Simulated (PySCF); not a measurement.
Several orderings of computed values.

Each SMILES stands for a single optimised conformer of the isolated species, non-relativistic unless stated. Electronic properties by PySCF.

The conformers computed, where there is a choice (atom-mapped SMILES and torsion angles):
- `[CH3:1][CH2:2][SiH2:3][SiH2:4][C:5]([CH3:6])([CH3:7])[CH:8]=[O:9]`: C1–C2–Si3–Si4 178°, C2–Si3–Si4–C5 162°, Si3–Si4–C5–C6 170°, Si4–C5–C8–O9 -60°
- `[CH3:1][N:2]([CH3:3])[C:4]1=[CH:5][CH2:6][O:7][CH2:8]1`: C1–N2–C4–C5 11°
- `[CH2:1]=[CH:2][C@@H:3]([CH2:4][CH3:5])[C:6]([NH2:7])=[O:8]`: C1–C2–C3–C4 129°, C2–C3–C4–C5 -170°, C2–C3–C6–N7 84°, H–N7–C6–C3 -174°, H–N7–C6–C3 -6°
- `[CH2:1]=[CH:2][Si@H:3]1[SiH2:4][Si@H:5]([PH2:6])[SiH2:7]1`: C1–C2–Si3–Si4 132°, H–P6–Si5–Si4 -50°, H–P6–Si5–Si4 -142°
- `[CH2:1]=[CH:2][c:3]1[cH:4][c:5]([SiH3:6])[cH:7][p:8]1[NH2:9]`: C1–C2–C3–C4 167°, H–N9–P8–C7 61°, H–N9–P8–C7 -173°
- `[CH2:1]=[C:2]([SiH2:3][O:4][C:5]([CH3:6])=[S:7])[S:8][SiH3:9]`: C1–C2–Si3–O4 -11°, C2–Si3–O4–C5 75°, Si3–O4–C5–C6 180°, C1–C2–S8–Si9 -19°
- `[CH2:1]=[C:2]([CH3:3])[C:4]#[C:5][C:6]#[C:7][C:8](=[O:9])[OH:10]`: H–O10–C8–C7 180°

Task: Rank by smallest rotational constant, lowest first (GFN2-xTB).
A. `C#CC1=C(C)OC(=O)C=C1`
B. `N(C1=CCOC1)(C)C`
C. `P[Si@H]1[SiH2][Si@H](C=C)[SiH2]1`
D. `CC(C=O)(C)[SiH2][SiH2]CC`
E. `C=C[C@@H](CC)C(N)=O`

Result: C (0.457 GHz), D (0.532 GHz), A (0.754 GHz), B (1.142 GHz), E (1.209 GHz).

Task: Rank by HOMO energy, lowest first (PBE0/pcSseg-1 at GFN2-xTB geometries).
A. `C=Cc1cc([SiH3])cp1N`
B. `C#Cc1ccc(=O)oc1C`
C. `C=C[Si@H]1[SiH2][Si@H](P)[SiH2]1`
D. `CC[SiH2][SiH2]C(C)(C)C=O`

Result: D (-7.24 eV), C (-7.00 eV), B (-6.77 eV), A (-6.23 eV).

Task: Rank by HOMO–LUMO gap, highest first (PBE0/pcSseg-1 at GFN2-xTB geometries).
A. `C=C([SiH2]OC(C)=S)S[SiH3]`
B. `C=C[Si@H]1[SiH2][Si@H](P)[SiH2]1`
C. `CC[SiH2][SiH2]C(C)(C)C=O`
D. `C=CC1=CC([SiH3])=CP1N`
E. `C#Cc1ccc(=O)oc1C`

Result: C (6.11 eV), B (5.37 eV), A (5.01 eV), E (4.86 eV), D (4.36 eV).

Task: Give the two extremes of that set in kcal/mol.

Result: `C=Cc1cc([SiH3])cp1N`: 100 kcal/mol; `CC[SiH2][SiH2]C(C)(C)C=O`: 141 kcal/mol.

Task: Rank by dipole moment, highest first (PBE0/pcSseg-1 at GFN2-xTB geometries).
A. `CC[SiH2][SiH2]C(C)(C)C=O`
B. `N(C)(C1=CCOC1)C`
C. `C(C#CC(=C)C)#CC(O)=O`
D. `C=C([SiH2]OC(C)=S)S[SiH3]`
E. `C=C[Si@H]1[SiH2][Si@H](P)[SiH2]1`

Result: C (3.17 D), B (2.95 D), A (2.34 D), D (1.77 D), E (1.58 D).

Task: By how much do the two ends of that ranking differ?

Result: By 1.59 D, between `C=C(C)C#CC#CC(=O)O` and `C=C[Si@H]1[SiH2][Si@H](P)[SiH2]1`.

Time and hardware: 8 timed runs behind this (PBE0/pcSseg-1 NMR shielding; inputs of 16 to 25 atoms) took 37 s to 3.4 min of wall time each (median 68 s), on one thread of various AMD EPYC, Arm Neoverse and Intel Xeon processors (where recorded). Some hosts were shared with other jobs, which can slow a run.
